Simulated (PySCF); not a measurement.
# `C[Si](O)(O)[C@H]1C[C@@H]1F`, C$_{4}$H$_{9}$FO$_{2}$Si

Geometry:
```tsv
atom	x (Å)	y (Å)	z (Å)
C1	2.115	0.339	1.046
Si2	0.835	-0.151	-0.270
O3	1.343	0.249	-1.775
O4	0.594	-1.757	-0.328
C5	-0.852	0.584	0.138
C6	-2.110	0.008	-0.469
C7	-1.806	-0.209	0.969
F8	-2.564	0.459	1.893
H9	2.245	1.415	1.107
H10	1.819	-0.008	2.031
H11	3.087	-0.094	0.825
H12	1.511	1.155	-2.013
H13	1.139	-2.293	-0.898
H14	-0.891	1.650	0.324
H15	-2.020	-0.836	-1.133
H16	-2.913	0.688	-0.711
H17	-1.538	-1.186	1.347
```

Computed, not measured: PySCF 2.14.0, TDDFT wB97X-D/def2-SVPD circular dichroism and optical rotation, one conformer, gas phase. Geometry: GFN2-xTB.

The molecule is flexible and this is one conformer; a measurement averages over conformers.

Q: Draw the ECD and absorption spectra from the lowest 12 states, each a Gaussian of half-width 0.2 eV at 1/e height.

A: 
```tsv
E (eV)	λ (nm)	Δε (L mol⁻¹ cm⁻¹)	ε (L mol⁻¹ cm⁻¹)
6.93	179	-0.05	8.27
7.08	175	-1.31	200
7.23	171	-10.31	1580
7.38	168	-26.32	4020
7.53	165	-21.51	3350
7.68	161	-2.96	1040
7.83	158	+8.67	522
7.98	155	+17.61	843
8.13	152	+41.27	2130
8.28	150	+47.76	3780
8.43	147	-11.01	4670
8.58	144	-60.58	5270
8.73	142	-26.31	5680
8.88	140	+13.77	7020
```
Δε uses R in velocity form, ε uses f in length form. Only the states computed contribute, so the short-wavelength end is incomplete.

Time and hardware: the PySCF run behind this (17 atoms in its input) needed 2.9 min of wall time on one thread of Arm Neoverse V1, with a peak memory of 1.1 GiB. The host was shared with other jobs, which can slow a run.
